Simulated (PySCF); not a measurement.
A side-by-side comparison of computed properties.

First species: 1,2-phenylenebisphosphine, C6H8P2.
SMILES: `Pc1ccccc1P`

Second species: C₆H₈P₂.
SMILES: `C(c1cpccp1)C`

Levels: CAM-B3LYP/def2-SVPD for dipole moment, HOMO energy, LUMO energy, HOMO–LUMO gap, static isotropic polarisability and electronic spatial extent ⟨r²⟩ about the centre of nuclear charge; TDDFT CAM-B3LYP/def2-SVPD for lowest singlet excitation; TDA CAM-B3LYP/def2-SVPD for lowest triplet excitation (Tamm–Dancoff); GFN2-xTB for rotational constant A and rotational constant C. Geometries: GFN2-xTB. All species are isolated and taken at one optimised geometry, non-relativistic unless stated. Electronic properties by PySCF.

The conformers computed, where there is a choice (atom-mapped SMILES and torsion angles):
- `[PH2:1][c:2]1[cH:3][cH:4][cH:5][cH:6][c:7]1[PH2:8]`: H–P1–C2–C3 96°, H–P1–C2–C3 3°, H–P8–C7–C6 3°, H–P8–C7–C6 96°
- `[CH3:1][CH2:2][c:3]1[cH:4][p:5][cH:6][cH:7][p:8]1`: C1–C2–C3–C4 88°

```json
{"property": "dipole moment", "column X": "0.62 D", "column Y": "1.48 D"}
{"property": "HOMO energy", "column X": "-7.89 eV", "column Y": "-7.65 eV"}
{"property": "LUMO energy", "column X": "-1.25 eV", "column Y": "0.25 eV"}
{"property": "HOMO–LUMO gap", "column X": "6.64 eV", "column Y": "7.90 eV"}
{"property": "lowest singlet excitation", "column X": "4.27 eV", "column Y": "4.88 eV"}
{"property": "lowest triplet excitation (Tamm–Dancoff)", "column X": "2.40 eV", "column Y": "3.83 eV"}
{"property": "static isotropic polarisability", "column X": "120.1 au", "column Y": "119.1 au"}
{"property": "electronic spatial extent ⟨r²⟩ about the centre of nuclear charge", "column X": "1391 bohr²", "column Y": "1345 bohr²"}
{"property": "rotational constant A", "column X": "2.344 GHz", "column Y": "2.184 GHz"}
{"property": "rotational constant C", "column X": "0.835 GHz", "column Y": "0.832 GHz"}
```

Which column belongs to which species?

Column X is the second species and column Y the first. The first has 16 atoms and 74 electrons, the second 16 and 74.

How does each property change from the first species to the second?

dipole moment -0.86 D; HOMO energy -0.24 eV; LUMO energy -1.50 eV; HOMO–LUMO gap -1.26 eV; lowest singlet excitation -0.61 eV; lowest triplet excitation (Tamm–Dancoff) -1.43 eV; static isotropic polarisability +1.0 au; electronic spatial extent ⟨r²⟩ about the centre of nuclear charge +46 bohr²; rotational constant A +0.160 GHz; rotational constant C +0.003 GHz.

On the first: The polarisability is 17.64 Å³ as a volume (1 au = 0.148185 Å³), or 1.61 au for each of the 74 electrons. The vertical singlet–triplet gap S1 − T1 is 1.05 eV (TDDFT singlet less Tamm–Dancoff triplet; S1: HOMO→LUMO, weight 0.94; T1: HOMO→LUMO, weight 0.61).

On the second: The vertical singlet–triplet gap S1 − T1 is 1.87 eV (TDDFT singlet less Tamm–Dancoff triplet; S1: HOMO→LUMO, weight 0.68; T1: HOMO→LUMO, weight 0.96).

Of two timed runs behind this (TDDFT CAM-B3LYP/def2-SVPD; inputs of 16 atoms), the shorter took 2.2 min of wall time and the longer 4 min, on one thread of Intel Xeon at 2.5 GHz (where recorded). Some hosts were shared, so the times are rough.
